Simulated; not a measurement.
Pa75+, configuration [Ne] 3s2 3p4.

Method: non-relativistic Kohn-Sham, PBE, spin-polarised, spherical densities, point nucleus; open shells are filled with parallel spins first (spin-orbit coupling, left out, can overturn this in heavy ions); relativity is left out, which matters for an element this heavy; computed with a radial shooting solver on a logarithmic mesh with Libxc functionals.

Energy parts (hartree):
part                       energy
total                 -17978.3351
kinetic                17977.6001
electron-nucleus      -37257.9001
Hartree                 1489.9423
exchange-correlation    -187.9774

Orbitals (lengths in bohr, moments of r in powers of bohr; r(max) is where P^2 peaks):
orbital,occ.,eigenvalue (hartree),<r^2>,r(max)
1s up,1,-3850.622,0.0003687,0.01103
1s down,1,-3850.300,0.0003687,0.01103
2s up,1,-856.0636,0.005534,0.05938
2s down,1,-855.8357,0.005530,0.05938
2p up,3,-838.4603,0.004055,0.04594
2p down,3,-838.1290,0.004054,0.04596
3s up,1,-355.1758,0.02940,0.1540
3s down,1,-354.2515,0.02945,0.1540
3p up,3,-348.3071,0.02636,0.1435
3p down,1,-347.3489,0.02640,0.1435

The highest occupied level is 3p down at -9451.8 eV. Summed over all electrons, <r^2> = 0.2005 bohr^2, which gives a Langevin (diamagnetic) susceptibility term of -0.159 x 10^-6 cm^3/mol. Spin moment in Bohr magnetons: 2. The electron density at the nucleus is 5.433e+05 e/bohr^3. Virial ratio -V/T = 2.00004. The density falls to 0.001 e/bohr^3 at r = 0.48 bohr. The spin density at the nucleus is -8.37 e/bohr^3 (1s -25.69, 2s -2.33, 3s 19.64).

Cost: the calculation behind this took 0.09 s (wall time) on one thread (processor not recorded).
